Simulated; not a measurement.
## Molecular dynamics of C3H11AlO

Input:

```yaml
crystal:
  periodic: [false, false, false]
  atoms:
    - { symbol: Al, position_ang: [-1.272, 0.3807, -0.4215] }
    - { symbol: C, position_ang: [0.7824, -0.5347, -0.8614] }
    - { symbol: C, position_ang: [0.4825, 0.0724, -2.2453] }
    - { symbol: H, position_ang: [-1.5344, 1.8265, -0.894] }
    - { symbol: H, position_ang: [-2.3507, -0.6985, -0.6595] }
    - { symbol: H, position_ang: [0.3412, -0.1565, 0.4094] }
    - { symbol: O, position_ang: [-0.2577, 0.1959, 1.4932] }
    - { symbol: C, position_ang: [-0.0184, 0.083, 2.8636] }
    - { symbol: H, position_ang: [0.6358, -1.62, -0.9205] }
    - { symbol: H, position_ang: [1.8467, -0.377, -0.6622] }
    - { symbol: H, position_ang: [0.6685, 1.1476, -2.2535] }
    - { symbol: H, position_ang: [1.0986, -0.3878, -3.0196] }
    - { symbol: H, position_ang: [-0.5702, -0.0793, -2.5296] }
    - { symbol: H, position_ang: [0.6345, -0.7772, 3.0544] }
    - { symbol: H, position_ang: [-0.9582, -0.0641, 3.4044] }
    - { symbol: H, position_ang: [0.4715, 0.989, 3.242] }
magnetization:
  spin_polarized: true
basis:
  gaussian: { orbitals: STO-3G }
hamiltonian:
  xc: hf
md:
  timestep: 0.5
  n_steps: 150
  ensemble: nve
  temperature: 100.0
  initial_velocities: maxwell_boltzmann
  seed: 2069
```

Run as:

```bash
$ dft run input.yaml --threads 1 --pin off --max-ram 2048MiB --backend cpu --events-out ev --progress --plain --runs-dir out
```

It starts from a rough guess of a transition structure, not a stationary point.

Output, in part (one step line in 6, the closing report, with atoms numbered from 0):

```
md step     0: t =     0.00 fs  T =   100.0 K  F+E_penalty+E_count = -11737.46287912 eV  E_kin = 0.180964 eV  conserved = -11737.28191512 eV  (29 SCF iters)
md step     6: t =     3.00 fs  T =   461.1 K  F+E_penalty+E_count = -11738.11816219 eV  E_kin = 0.834367 eV  conserved = -11737.28379554 eV  (26 SCF iters)
md step    12: t =     6.00 fs  T =   933.4 K  F+E_penalty+E_count = -11738.98072501 eV  E_kin = 1.689208 eV  conserved = -11737.29151721 eV  (25 SCF iters)
md step    18: t =     9.00 fs  T =  1033.2 K  F+E_penalty+E_count = -11739.16295095 eV  E_kin = 1.869729 eV  conserved = -11737.29322198 eV  (26 SCF iters)
md step    24: t =    12.00 fs  T =   971.3 K  F+E_penalty+E_count = -11739.03953074 eV  E_kin = 1.757676 eV  conserved = -11737.28185509 eV  (26 SCF iters)
md step    30: t =    15.00 fs  T =  1541.9 K  F+E_penalty+E_count = -11740.07210954 eV  E_kin = 2.790355 eV  conserved = -11737.28175501 eV  (25 SCF iters)
md step    36: t =    18.00 fs  T =  1350.3 K  F+E_penalty+E_count = -11739.72504208 eV  E_kin = 2.443516 eV  conserved = -11737.28152562 eV  (25 SCF iters)
md step    42: t =    21.00 fs  T =  1397.0 K  F+E_penalty+E_count = -11739.82722141 eV  E_kin = 2.528069 eV  conserved = -11737.29915204 eV  (24 SCF iters)
md step    48: t =    24.00 fs  T =  1490.5 K  F+E_penalty+E_count = -11739.99636792 eV  E_kin = 2.697206 eV  conserved = -11737.29916197 eV  (23 SCF iters)
md step    54: t =    27.00 fs  T =  1323.1 K  F+E_penalty+E_count = -11739.67669650 eV  E_kin = 2.394373 eV  conserved = -11737.28232318 eV  (26 SCF iters)
md step    60: t =    30.00 fs  T =  1482.3 K  F+E_penalty+E_count = -11739.95740088 eV  E_kin = 2.682419 eV  conserved = -11737.27498227 eV  (42 SCF iters)
md step    66: t =    33.00 fs  T =  1805.5 K  F+E_penalty+E_count = -11740.55507074 eV  E_kin = 3.267259 eV  conserved = -11737.28781190 eV  (25 SCF iters)
md step    72: t =    36.00 fs  T =  1853.7 K  F+E_penalty+E_count = -11740.64610457 eV  E_kin = 3.354480 eV  conserved = -11737.29162462 eV  (26 SCF iters)
md step    78: t =    39.00 fs  T =  1663.5 K  F+E_penalty+E_count = -11740.29846441 eV  E_kin = 3.010385 eV  conserved = -11737.28807918 eV  (25 SCF iters)
md step    84: t =    42.00 fs  T =  1363.7 K  F+E_penalty+E_count = -11739.74799668 eV  E_kin = 2.467783 eV  conserved = -11737.28021349 eV  (27 SCF iters)
md step    90: t =    45.00 fs  T =  1535.1 K  F+E_penalty+E_count = -11740.07807002 eV  E_kin = 2.778059 eV  conserved = -11737.30001122 eV  (26 SCF iters)
md step    96: t =    48.00 fs  T =  1217.4 K  F+E_penalty+E_count = -11739.49830838 eV  E_kin = 2.202971 eV  conserved = -11737.29533700 eV  (26 SCF iters)
md step   102: t =    51.00 fs  T =  1022.0 K  F+E_penalty+E_count = -11739.13098333 eV  E_kin = 1.849509 eV  conserved = -11737.28147463 eV  (27 SCF iters)
md step   108: t =    54.00 fs  T =  1155.7 K  F+E_penalty+E_count = -11739.36961692 eV  E_kin = 2.091353 eV  conserved = -11737.27826438 eV  (26 SCF iters)
md step   114: t =    57.00 fs  T =  1048.6 K  F+E_penalty+E_count = -11739.18208755 eV  E_kin = 1.897632 eV  conserved = -11737.28445590 eV  (28 SCF iters)
md step   120: t =    60.00 fs  T =  1184.7 K  F+E_penalty+E_count = -11739.43498008 eV  E_kin = 2.143905 eV  conserved = -11737.29107514 eV  (27 SCF iters)
md step   126: t =    63.00 fs  T =  1334.0 K  F+E_penalty+E_count = -11739.70652459 eV  E_kin = 2.414095 eV  conserved = -11737.29242977 eV  (26 SCF iters)
md step   132: t =    66.00 fs  T =  1105.6 K  F+E_penalty+E_count = -11739.28215398 eV  E_kin = 2.000691 eV  conserved = -11737.28146342 eV  (29 SCF iters)
md step   138: t =    69.00 fs  T =  1121.0 K  F+E_penalty+E_count = -11739.32736731 eV  E_kin = 2.028553 eV  conserved = -11737.29881394 eV  (25 SCF iters)
md step   144: t =    72.00 fs  T =  1214.4 K  F+E_penalty+E_count = -11739.49818224 eV  E_kin = 2.197651 eV  conserved = -11737.30053129 eV  (25 SCF iters)
md step   150: t =    75.00 fs  T =   862.8 K  F+E_penalty+E_count = -11738.84256340 eV  E_kin = 1.561375 eV  conserved = -11737.28118860 eV  (47 SCF iters)
Total energy: -11738.84256340 eV, -431.3945073317 hartree
Atom 0 at    -0.883055     0.170072    -0.207532 Å, force    -4.827132     2.239571     4.504413 eV/Å
Atom 1 at     0.092227    -0.373058    -1.532737 Å, force     3.911964    -2.476858    -1.331381 eV/Å
Atom 2 at     0.576299     0.007995    -2.922555 Å, force    -0.233308     0.135462    -0.842593 eV/Å
Atom 3 at    -1.380352     1.623413    -0.013547 Å, force     0.552349    -1.543449    -0.026525 eV/Å
Atom 4 at    -1.460791    -1.086458     0.467297 Å, force     0.347533     1.462650    -0.311970 eV/Å
Atom 5 at     0.674452     1.459764     2.288560 Å, force    -2.946430    -5.363897    -1.004013 eV/Å
Atom 6 at     0.224317     0.464923     2.015480 Å, force     4.483086     4.787097    -1.823147 eV/Å
Atom 7 at    -0.719926     0.061665     2.969058 Å, force    -1.400816     0.253498    -0.039393 eV/Å
Atom 8 at    -0.125924    -1.438224    -1.626594 Å, force     0.255613     0.305257     0.368481 eV/Å
Atom 9 at     0.926942    -0.355483    -0.773332 Å, force     0.355242    -0.450875    -1.444205 eV/Å
Atom 10 at     0.396840     1.034916    -3.248715 Å, force     0.193152    -0.052376     0.405548 eV/Å
Atom 11 at     1.635190    -0.240547    -3.100270 Å, force    -0.662863     0.186806     0.115971 eV/Å
Atom 12 at    -0.035536    -0.627554    -3.560997 Å, force     0.455594     0.324835    -0.594023 eV/Å
Atom 13 at    -0.825663    -1.034915     2.928963 Å, force     0.131385     0.518412     0.151193 eV/Å
Atom 14 at    -1.652974     0.529505     2.654713 Å, force    -0.749839    -0.298318     0.693362 eV/Å
Atom 15 at    -0.465162     0.401881     3.951006 Å, force     0.134469    -0.027813     1.178282 eV/Å
Dipole moment:     0.112180     0.231987     0.607006 e Å
```

The run went to its last step. The conserved energy stayed within 1.4 meV per atom of its start (net change 0.045 meV per atom), so the integration is sound. The system heated up, since it started high on the potential surface and ran downhill. A run of 0.075 ps of so small a system gives no equilibrium averages. The orbitals stay closed-shell, which can raise the energy where a bond breaks towards radicals; this wasn't checked here. Limits of this set-up: minimal basis.

The step under study would form Al1–O7, C2–H6 and break Al1–C2, H6–O7. These pairs go: Al1–O7 2.17 → 2.50 Å, C2–H6 1.40 → 4.28 Å, Al1–C2 2.29 → 1.73 Å, H6–O7 1.29 → 1.13 Å. In the last frame they stand as before the step (other bonds may differ from the relaxed reactants and products). Also parted: Al1–H6 1.89 → 3.21 Å. It ends as C2H7Al + CH4O. Pairs count as bonded within 1.25 times the sum of covalent radii (0.12 Å more for H–H).

Last frame:

```xyz
16
Properties=species:S:1:pos:R:3
Al -0.883 0.170 -0.207
C 0.092 -0.373 -1.533
C 0.576 0.008 -2.923
H -1.380 1.623 -0.013
H -1.461 -1.087 0.467
H 0.674 1.460 2.289
O 0.224 0.465 2.015
C -0.720 0.062 2.969
H -0.126 -1.438 -1.627
H 0.927 -0.355 -0.773
H 0.397 1.035 -3.249
H 1.635 -0.240 -3.100
H -0.035 -0.628 -3.561
H -0.826 -1.035 2.929
H -1.653 0.529 2.655
H -0.465 0.402 3.951
```

Run time: 2.4 min on 1 CPU thread of a shared host.
